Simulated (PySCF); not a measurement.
The aim was a calculation of H3Si, doublet, geometry from GFN2-xTB with BLYP/6-31G (PySCF).

Input for PySCF:
```python
from pyscf import gto, scf, dft

mol = gto.Mole()
mol.atom = '''
Si
H  1 1.449152
H  1 1.449152 2 115.329522
H  1 1.449152 3 115.329522 2 138.392648
'''
mol.basis = '6-31g'
mol.charge = 1
mol.spin = 1
mol.verbose = 4
mol.build()

mf = dft.UKS(mol)
mf.xc = 'blyp'
mf.kernel()
```

The log (banner, timings and long lists left out):

```
Traceback (most recent call last):
  File "input.py", line 14, in <module>
  File "site-packages/pyscf/gto/mole.py", line 2604, in build
  File "site-packages/pyscf/gto/mole.py", line 2392, in nelec
RuntimeError: Electron number 16 and spin 1 are not consistent
Note mol.spin = 2S = Nalpha - Nbeta, not 2S+1
```

Q: Find the mistake and give the fix.

A: The charge was typed as 1. The program stops before any SCF cycle: `RuntimeError: Electron number 16 and spin 1 are not consistent`. Mend: charge=0.
```diff
 mol.basis = '6-31g'
-mol.charge = 1
+mol.charge = 0
 mol.spin = 1
```
The mended run converges to -291.16907 Eh.
